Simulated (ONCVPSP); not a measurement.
## Pseudopotential generation for Pu: ONCV, PBE, scalar-relativistic.

- Element: plutonium (Pu)
- Generator: ONCVPSP 4.0.1
- Type: optimised norm-conserving Vanderbilt (ONCV)
- Functional: PBE
- Relativity: scalar-relativistic
- Frozen core: [Xe] 4f14 5d10
- Valence charge: 16
- Reference configuration: 5f5 6s2 6p6 6d1 7s2
- Partial waves: 6s+7s: rc 2.45 bohr, ncon 3, nbas 7, qcut 5.3 1/bohr, 3 projectors, debl 1.4 Ha; 6p: rc 2.45 bohr, ncon 3, nbas 8, qcut 6.3 1/bohr, 2 projectors, debl 2.1 Ha; 6d: rc 3.80 bohr, ncon 4, nbas 9, qcut 3.5 1/bohr, 3 projectors, debl 0.8 Ha; 5f: rc 1.65 bohr, ncon 4, nbas 9, qcut 9.6 1/bohr, 2 projectors, debl 2.8 Ha
- Local potential: polynomial inside 1.60 bohr (lpopt 5, dvloc0 1 Ha)
- Core correction: none

- Cutoffs needed: 39 Ha and 43 Ha (the cutoffs (Ha) at which the residual kinetic energy of the hardest occupied pseudo-wave falls to 1 and 0.1 mHa per electron)
- Ghost test: no bound ghost flagged; GHOST(+) flagged for d at 45.3 eV, s at 111.2 eV
- Largest excitation error: -64 meV (all-electron minus pseudo) for 5f6 6s2 6p6 6d0 7s2, out of 4 test configurations

Time and hardware: the ONCVPSP run behind this took 9.8 s (wall time) on one thread (processor not recorded).
